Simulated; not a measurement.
Consider the redistribution: `F[SiH2]N[SiH2]Cl` + `[CH3][Al]([F])[CH2][SiH3]` → `[CH3][Al]([F])[SiH2]F` + `[SiH3]CN[SiH2]Cl`.

Calculated with an electronic-structure code (gas phase, PBE0-D4/def2-TZVP geometries, no zero-point term in ΔE). CBS: MP2 limit from def2 TZ/QZ plus the TZ coupled-cluster correction, frozen cores. Functionals use def2-TZVPP. One conformer a species, not always the lowest.

```tsv
species	PBE0-D4 energy (Eh)
`F[SiH2]N[SiH2]Cl`	-1196.51683
`[CH3][Al]([F])[CH2][SiH3]`	-712.55294
`[CH3][Al]([F])[SiH2]F`	-772.51365
`[SiH3]CN[SiH2]Cl`	-1136.48812
```

(1) Work out ΔE.

Largest T1 diagnostic among the species: 0.012.

Results:

(1) ΔE = (-772.51365) + (-1136.48812) − (-1196.51683) − (-712.55294) = 0.06800 Eh = +178.5 kJ/mol. CCSD(T)/CBS gives +195.2 kJ/mol.

From PBE to PBE0 (25 % exact exchange), in def2-TZVPP and without D4, ΔE moves by +10.2 kJ/mol.

Wall times of runs on species here: CCSD(T)/def2-TZVPP single point (4 runs), 75 s to 6.4 min each. They ran on 4 threads of various Arm Neoverse and Intel Xeon processors (where recorded). Some shared hosts; development build.
